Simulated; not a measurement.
The numbers below are computed, except where a source is named.
Species: In2+. Configuration: [Ar] 3d10 4s2 4p5 4d10 5s1 4f1 (not the ground configuration).

Level of theory: scalar-relativistic Kohn-Sham, LDA (Slater exchange, Perdew-Wang correlation), spin-polarised, spherical densities, point nucleus; open shells are filled with parallel spins first (spin-orbit coupling, left out, can overturn this in heavy ions) (a radial shooting solver on a logarithmic mesh with Libxc functionals).

Energy parts (eV):
total: -159784.933
kinetic: 166506.216
electron-nucleus: -385082.748
Hartree: 62958.064
exchange-correlation: -4166.465

Orbitals (lengths in bohr, moments of r in powers of bohr; <r^-3> diverges for s and p1/2; r(max) is where P^2 peaks; r(90%) holds 90 % of the orbital's charge):
orbital,occ.,eigenvalue (eV),<r^-3>,r(max),r(90%)
1s up,1,-27755.73,-,0.01924,0.0534
1s down,1,-27755.38,-,0.01924,0.0534
2s up,1,-4184.587,-,0.1087,0.199
2s down,1,-4184.354,-,0.1087,0.199
2p up,3,-3761.799,4370,0.08693,0.183
2p down,3,-3761.496,4370,0.08693,0.183
3s up,1,-819.9500,-,0.3159,0.514
3s down,1,-819.5848,-,0.3159,0.514
3p up,3,-681.4479,800.1,0.3090,0.522
3p down,3,-681.0536,800.2,0.3090,0.522
3d up,5,-465.6787,110.0,0.2579,0.512
3d down,5,-465.2916,110.0,0.2579,0.512
4s up,1,-150.6855,-,0.7668,1.22
4s down,1,-149.4689,-,0.7668,1.22
4p up,3,-108.8543,145.3,0.8112,1.34
4p down,2,-107.6669,145.1,0.8114,1.34
4d up,5,-48.0688,13.69,0.9149,1.73
4d down,5,-46.9250,13.68,0.9159,1.72
4f up,1,-6.6862,0.05178,4.319,7.42
4f down,0,-5.7841,0.03868,4.785,8.23
5s up,1,-30.3913,-,1.943,3.14
5s down,0,-28.9918,-,1.935,3.15
5p up,0,-21.7113,16.65,2.262,3.75
5p down,0,-20.2866,16.67,2.260,3.78
6s up,0,-11.3871,-,4.574,6.76
6s down,0,-10.4880,-,4.651,6.97

The highest occupied level is 4f up at -6.686 eV. The configuration is held as typed, so some empty levels lie below it. Summed over all electrons, <r^2> = 56.16 bohr^2, which gives a Langevin (diamagnetic) susceptibility term of -44.5 x 10^-6 cm^3/mol. Spin moment in Bohr magnetons: 3.

Run time: the run behind this took 0.26 s (wall time) on one thread (processor not recorded).
